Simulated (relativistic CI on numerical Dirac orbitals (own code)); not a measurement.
## Fr³⁷⁺: sensitivity of the levels to the model

Base calculation: Dirac-Coulomb-Breit CI, KLI orbitals optimised for each configuration, model QED, unscaled Slater integrals.

Configurations in the expansion (outside the closed core [Ar] 3d10): 4s2 4p6 4d10 4f4, 4s2 4p6 4d10 4f3 5s, 4s2 4p5 4d10 4f5, 4s2 4p6 4d10 4f2 5s2, 4s2 4p6 4d10 4f2 5s 5p, 4s2 4p6 4d10 4f3 5d, 4s 4p6 4d10 4f5, 4s2 4p6 4d10 4f2 5p2, 4s2 4p6 4d9 4f3 5s2, 4s2 4p6 4d10 4f3 6s. Levels of other configurations are missing.

Variants: (1) valence Slater integrals scaled by 0.9; (2) Breit term removed; (3) configuration mixing switched off. Shifts of the energy above 4s2 4p6 4d10 4f4 5I_4, in cm⁻¹, for the lowest level and the first level of each name with at least 55 % of one term (blank where a level changes its place among those of its configuration and J or its character, or is not in the variant):

```csv
Level,Base,Δ(1),Δ(2),Δ(3)
4s2 4p6 4d10 4f4 5I_4,0.0,0.0,0.0,0.0
4s2 4p6 4d10 4f4 5I_5,55070.8,+1812.1,+3284.9,-278.6
4s2 4p6 4d10 4f4 5I_6,84966.4,+49.0,+5336.1,-101.5
4s2 4p6 4d10 4f4 5F_1,91709.6,-2100.2,+1403.3,+942.1
4s2 4p6 4d10 4f4 5D_1,176076.6,-9525.4,+799.0,+3076.9
4s2 4p6 4d10 4f4 3P_1,187139.5,-4032.0,+4565.2,+1453.9
4s2 4p6 4d10 4f4 3M_9,193674.6,-5259.6,+10572.2,-270.4
4s2 4p6 4d10 4f4 3L_8,194070.2,-4881.2,+9815.1,-12.3
4s2 4p6 4d10 4f4 3I_6,206376.4,-6055.5,+7544.6,+1164.6
4s2 4p6 4d10 4f4 3M_10,226951.7,-7829.9,+12604.2,+57.6
4s2 4p6 4d10 4f4 3L_9,268363.9,-4715.4,+13276.4,-194.4
```

At this charge energies of transitions that change n are usually good to better than 1 %, and those within a shell (Δn = 0) to a few per cent. Terms inside the open d or f shell come out 10 to 20 % too wide with unscaled integrals.

Ionisation energy from the two ground configurations alone: base 1582.85 eV; Breit term removed 1583.3 eV. The NIST ASD value (theoretical) is 1600 eV.

LS names give the leading component of a level, which can be under half, so a name can repeat, a term be missing and a line seem to break the LS rules.

Time and hardware: 4 timed runs behind this needed 1.8 to 2.3 s of wall time each, on one thread (processor not recorded).
